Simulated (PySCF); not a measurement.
C7H8N2 (charge +1 and doublet state).
Cartesian coordinates in Å at the GFN2-xTB level; atoms count from 1:
```
atom  x, y, z in Å
C1     3.1377    0.6199   -0.8223
N2     2.0079    0.1310   -0.9402
C3     0.8445   -0.1223   -0.3486
C4     0.6277   -1.4384    0.1653
C5    -0.5999   -1.7668    0.7010
C6    -1.6297   -0.8438    0.7105
C7    -1.4374    0.4654    0.1801
N8    -2.4517    1.3445    0.2154
C9    -0.1946    0.8055   -0.3521
H10    3.8117    0.6005   -1.6721
H11    3.5100    1.0724    0.0986
H12    1.4324   -2.1552    0.1268
H13   -0.7620   -2.7554    1.1006
H14   -2.5973   -1.1112    1.1074
H15   -2.3431    2.2730   -0.1585
H16   -3.3329    1.1025    0.6380
H17   -0.0304    1.7903   -0.7599
```

The hyperfine couplings belong to this conformer and change with its torsions.

The species is `C=Nc1cccc([NH2+])c1` [radical] (charge +1).

Computed, not measured: UKS B3LYP, pcH-1 on C H N, non-relativistic, mean-field spin-orbit, GIAO in PySCF. Geometry: GFN2-xTB, one conformer, isolated ion. Couplings are sensitive to structure, and on GFN2-xTB geometries they can be far from those on DFT ones, by a factor of two or more for some ions and for spin on atoms past the first row. The frame is twisted about the N2–C3 bond at this geometry (dihedral C1–N2–C3–C9 = 88°); couplings at other torsion angles weren't computed.

Problem. Count the α and β electrons and give S(S+1).

Solution. Nα = 32, Nβ = 31 (63 in all), and S(S+1) = 0.75 for S = 1/2.

Mulliken spin populations, one withheld:

```tsv
atom	bound to	population
C1	N2, H10, H11	-0.0350
N2	C1, C3	+0.2034
C3	N2, C4, C9	+0.0009
C4	C3, C5, H12	+0.4420
C5	C4, C6, H13	-0.1843
C6	C5, C7, H14	?
C7	C6, N8, C9	-0.0005
N8	C7, H15, H16	+0.1614
C9	C7, C3, H17	-0.0267
H10	C1	+0.0143
H11	C1	+0.0274
H12	C4	-0.0182
H13	C5	+0.0053
H14	C6	-0.0185
H15	N8	-0.0068
H16	N8	-0.0062
H17	C9	+0.0005
```

Problem. Complete the table.

Solution. The populations add up to Nα − Nβ = 1, and the others sum to 0.5590, so C6 holds +0.441.

Problem. Sum the populations by element and by sign.

Solution. Carbon +0.64, nitrogen +0.36, hydrogen 0.00. The positive populations sum to 1.30, the negative ones to -0.30.

Problem. With ⟨S²⟩ = 0.7701, find the sum of squared α–β overlaps and estimate the admixture of higher spin.

Solution. For a single determinant ⟨S²⟩ = S(S+1) + Nβ − Σ|⟨iα|jβ⟩|², so the squared overlaps of occupied orbitals sum to 31 − 0.0201 = 30.9799. If the quartet state (S + 1) were the only admixture, its weight would be 0.0201/(2S + 2) = 0.67 %. For Kohn–Sham this describes the determinant of the orbitals, not the true wave function.

Problem. What Fermi-contact NMR shifts do the couplings of C1, N2, C3, C4, C5, C6, C7 imply at 250 K (Curie law, g = gₑ)?

Solution. δ = a_FC·h·gₑ μB S(S+1)/(3 g_N μN kT), with k/h = 20836.6 MHz/K:

| nuclei | isotope | a_FC (MHz) | g_N | contact shift (ppm) |
| --- | --- | --- | --- | --- |
| C1 | 13C | -0.87 | 1.4048 | -109 |
| N2 | 14N | 25.67 | 0.4038 | +11219 |
| C3 | 13C | -12.19 | 1.4048 | -1532 |
| C4 | 13C | 36.65 | 1.4048 | +4603 |
| C5 | 13C | -31.51 | 1.4048 | -3958 |
| C6 | 13C | 35.57 | 1.4048 | +4467 |
| C7 | 13C | -14.77 | 1.4048 | -1855 |

The sign follows the spin density at the nucleus: positive density means a positive shift.

H15 and H16 aren't averaged: N8 is flat or nearly so (angle sum 360°), and its turn about the short N8–C7 bond (1.34 Å) is taken as slow.

N8, the radical centre as drawn in `C=Nc1cccc([NH2+])c1`, holds a spin population of +0.16 out of 1.

The PySCF run behind this (17 atoms in its input) took 3.3 min of wall time on one thread of AMD EPYC, with a peak memory of 1 GiB. The host was shared with other jobs, which can slow a run.
